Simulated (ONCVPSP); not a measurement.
**Scattering properties, ONCV potential for astatine**

At (Z = 85), optimised norm-conserving Vanderbilt (ONCV), made with ONCVPSP 4.0.1 (PBEsol, fully relativistic). Core [Xe] 4f14 5d10, reference 6s2 6p3 (charge +2). Waves: 6s: rc 1.70 bohr, ncon 3, nbas 7, qcut 3 1/bohr, local; 6p: rc 2.05 bohr, ncon 5, nbas 9, qcut 3.8 1/bohr, 2 projectors, debl 2.2 Ha; d scattering state at 0.21 Ha: rc 2.15 bohr, ncon 3, nbas 6, qcut 4.4 1/bohr, 2 projectors, debl 3.9 Ha. Local part: the s channel. Core correction: none.

Open shells are filled in proportion to 2j + 1.

In the d channel the program set the typed energies aside and used 0.050, 3.950 Ha (j = l + 1/2; the other j can differ).

The phase is arctan(r·R′/R) of the radial function R(r), unwrapped; energies in Ha, scanned from -3 to 5 Ha. A pole is an energy at which the radial function vanishes at the test radius. The pseudo phase is shifted by a multiple of π to meet the all-electron one at the reference energy, and phase errors are pseudo minus all-electron; the curves can meet again beyond the range given. Levels narrower than the energy grid can be missing from the lists of poles.

```tsv
channel	radius (bohr)	reference energy (Ha)	poles, all-electron	poles, pseudo	unbroken range about the reference energy with phases within 0.05 rad	phase error 1 Ha above the reference energy (rad)
s	1.72	-1.37	2.00	1.10	below 0.8	-0.016
p3/2	2.08	-0.81	1.51	1.51	below 3.3	-0.001
p1/2	2.08	-0.95	0.84	0.84	below 3.2	-0.000
d5/2	2.19	0.05	-1.97, 2.85	2.79	-0.9 to 4.9	-0.017
d3/2	2.19	0.05	-2.14, 2.69	2.61	-1.4 to 4.9	-0.027
```

Phases in the d3/2 channel:

```json
{"E (Ha)": "-2.98", "all-electron": "1.227", "pseudo": "-1.796"}
{"E (Ha)": "-2.54", "all-electron": "0.951", "pseudo": "-1.822"}
{"E (Ha)": "-2.10", "all-electron": "-1.616", "pseudo": "-1.857"}
{"E (Ha)": "-1.66", "all-electron": "-1.831", "pseudo": "-1.911"}
{"E (Ha)": "-1.22", "all-electron": "-1.961", "pseudo": "-1.999"}
{"E (Ha)": "-0.78", "all-electron": "-2.158", "pseudo": "-2.172"}
{"E (Ha)": "-0.34", "all-electron": "-2.611", "pseudo": "-2.611"}
{"E (Ha)": "0.10", "all-electron": "-3.559", "pseudo": "-3.593"}
{"E (Ha)": "0.54", "all-electron": "-4.183", "pseudo": "-4.222"}
{"E (Ha)": "0.98", "all-electron": "-4.428", "pseudo": "-4.456"}
{"E (Ha)": "1.42", "all-electron": "-4.548", "pseudo": "-4.569"}
{"E (Ha)": "1.86", "all-electron": "-4.621", "pseudo": "-4.637"}
{"E (Ha)": "2.30", "all-electron": "-4.674", "pseudo": "-4.685"}
{"E (Ha)": "2.74", "all-electron": "-4.717", "pseudo": "-4.724"}
{"E (Ha)": "3.18", "all-electron": "-4.756", "pseudo": "-4.760"}
{"E (Ha)": "3.62", "all-electron": "-4.798", "pseudo": "-4.799"}
{"E (Ha)": "4.06", "all-electron": "-4.850", "pseudo": "-4.851"}
{"E (Ha)": "4.50", "all-electron": "-4.926", "pseudo": "-4.934"}
{"E (Ha)": "4.94", "all-electron": "-5.068", "pseudo": "-5.127"}
```

Timing: the ONCVPSP run behind this took 5.6 s on one thread (processor not recorded).
